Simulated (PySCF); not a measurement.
Job file and geometry (Å, from GFN2-xTB) of an NMR shielding run on `InChI=1S/C2H3F3SSe/c3-2(4,5)6-1-7/h7H,1H2/p-1`, GIAO PBE0/pcSseg-1 NMR shielding, non-relativistic, gas phase (PySCF); density fitting, a coarse starting grid and PySCF grid level 2 are the driver's defaults:

```
$ OMP_NUM_THREADS=1 python probes_run.py task.json out

{"job": {"kind": "nmr", "xc": "PBE0", "basis": "pcSseg-1"}, "charge": -1, "multiplicity": 1}
F     -0.889306     1.608015     0.564463
C     -1.226940     0.515318    -0.105135
F     -2.524555     0.684008    -0.450170
F     -1.212649    -0.509273     0.749799
S     -0.261946     0.208357    -1.601827
C      1.214900    -0.597151    -0.847800
Se     2.250522     0.448295     0.379499
H      0.848425    -1.500468    -0.362240
H      1.815110    -0.851107    -1.720640
```

Q: Write the output of this run.

A: 
```
coarse grid: 44856 points
cycle   1  E = -3175.4589728493  dE = -4.819e-02  |g| = 1.085e+00  |ddm| = 2.936e+00
cycle   2  E = -3175.2791020670  dE =  1.799e-01  |g| = 1.436e+00  |ddm| = 2.086e+00
cycle   3  E = -3175.6309289103  dE = -3.518e-01  |g| = 1.936e-01  |ddm| = 1.355e+00
cycle   4  E = -3175.6361299169  dE = -5.201e-03  |g| = 4.159e-02  |ddm| = 1.592e-01
cycle   5  E = -3175.6363420653  dE = -2.121e-04  |g| = 1.531e-02  |ddm| = 5.239e-02
cycle   6  E = -3175.6363932151  dE = -5.115e-05  |g| = 4.717e-03  |ddm| = 2.163e-02
cycle   7  E = -3175.6363993318  dE = -6.117e-06  |g| = 1.115e-03  |ddm| = 7.128e-03
final grid: 92792 points
cycle   8  E = -3175.6364541239  dE =  1.488e-07  |g| = 1.514e-03  |ddm| = 3.555e-03
cycle   9  E = -3175.6364533581  dE =  7.658e-07  |g| = 2.304e-03  |ddm| = 3.474e-03
cycle  10  E = -3175.6364547090  dE = -1.351e-06  |g| = 1.791e-04  |ddm| = 2.077e-03
cycle  11  E = -3175.6364547180  dE = -9.049e-09  |g| = 2.677e-05  |ddm| = 2.810e-04
cycle  12  E = -3175.6364547182  dE = -1.392e-10  |g| = 5.742e-06  |ddm| = 4.036e-05
converged SCF energy = -3175.6364547182

GIAO shielding tensors (ppm)
atom      isotropic    diamagn.    paramagn.     s11        s22        s33       span
  0 F      218.241     473.104    -254.862    145.585    204.074    305.066    159.481
  1 C       42.324     238.730    -196.406     24.868     42.432     59.671     34.803
  2 F      226.301     471.644    -245.343    138.579    196.584    343.741    205.162
  3 F      239.617     475.375    -235.758    151.274    237.326    330.250    178.976
  4 S      326.522    1054.297    -727.775    132.262    278.703    568.601    436.338
  5 C      133.854     246.617    -112.763     81.596    149.555    170.412     88.817
  6 Se    1705.038    3000.510   -1295.472   1083.632   1393.497   2637.984   1554.352
  7 H       25.868      29.768      -3.901     17.070     27.484     33.048     15.978
  8 H       26.871      29.644      -2.773     17.591     28.136     34.886     17.295
```

Relativistic effects, spin–orbit coupling among them, are left out; they matter for Se and for the light atoms bonded to it.

Size and cost of the density-fitted run: 160 basis functions, 19 s wall time on 1 thread of an Intel Xeon 6975P-C, shared host; peak memory 0.79 GiB.
